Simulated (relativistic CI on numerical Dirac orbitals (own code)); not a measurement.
Method of calculation: Dirac-Coulomb-Breit CI, orbitals from a KLI potential per configuration, a model potential for QED, unscaled Slater integrals (own radial code, finite nucleus).

Configurations in the expansion (outside the closed core [Ne]): 3s2.3p6.3d7, 3s2.3p5.3d8, 3s2.3p4.3d9, 3s.3p6.3d8, 3p6.3d9, 3s.3p5.3d9, 3s2.3p6.3d6.4s, 3s2.3p6.3d6.4p, 3s2.3p4.3d8.4s, 3s2.3p6.3d6.4d, 3s2.3p4.3d8.4p, 3s2.3p5.3d7.4s, 3s2.3p6.3d6.4f, 3s2.3p4.3d8.4d, 3s2.3p5.3d7.4p, 3s.3p5.3d8.4s, 3s2.3p6.3d5.4s2, 3s.3p5.3d8.4p, 3s2.3p5.3d7.4d, 3s2.3p6.3d5.4s.4p, 3s.3p5.3d8.4d, 3s.3p6.3d7.4s, 3s2.3p5.3d7.4f, 3p6.3d8.4s, 3s2.3p6.3d6.5s, 3s2.3p6.3d5.4s.4d, 3s.3p6.3d7.4p, 3s2.3p6.3d6.5p, 3s2.3p5.3d6.4s2, 3p6.3d8.4p, 3s2.3p6.3d6.5d, 3s2.3p6.3d6.5f, 3s.3p6.3d6.4s2, 3s2.3p5.3d7.5s. Levels of other configurations are missing.

At this charge energies of transitions that change n are usually good to better than 1 %, and those within a shell (Δn = 0) to a few per cent.

Outline of the computed level scheme of Ac LXV. Lowest level of each configuration: 3s2.3p6.3d7 4F_9/2 at 0.000 eV; 3s2.3p5.3d8 4G°_11/2 at 603.829 eV.

Some strong electric-dipole decays among the lowest 45 levels: 3s2.3p5.3d8 4D°_7/2 → 3s2.3p6.3d7 4F_9/2 (4.2e+12 s⁻¹); 3s2.3p5.3d8 2G°_7/2 → 3s2.3p6.3d7 4F_9/2 (3.5e+12 s⁻¹); 3s2.3p5.3d8 4S°_3/2 → 3s2.3p6.3d7 4P_5/2 (3.5e+12 s⁻¹); 3s2.3p5.3d8 2G°_9/2 → 3s2.3p6.3d7 2H_11/2 (3.3e+12 s⁻¹); 3s2.3p5.3d8 2P°_3/2 → 3s2.3p6.3d7 2D_5/2 (3.1e+12 s⁻¹); 3s2.3p5.3d8 2P°_1/2 → 3s2.3p6.3d7 2P_3/2 (2.6e+12 s⁻¹); 3s2.3p5.3d8 2G°_7/2 → 3s2.3p6.3d7 2H_9/2 (2.2e+12 s⁻¹); 3s2.3p5.3d8 4D°_5/2 → 3s2.3p6.3d7 4F_7/2 (2.2e+12 s⁻¹).

LS names give the leading component of a level, which can be under half, so a name can repeat, a term be missing and a line seem to break the LS rules.

Cost: the run behind this needed 9.9 s (wall time) on one thread (processor not recorded).
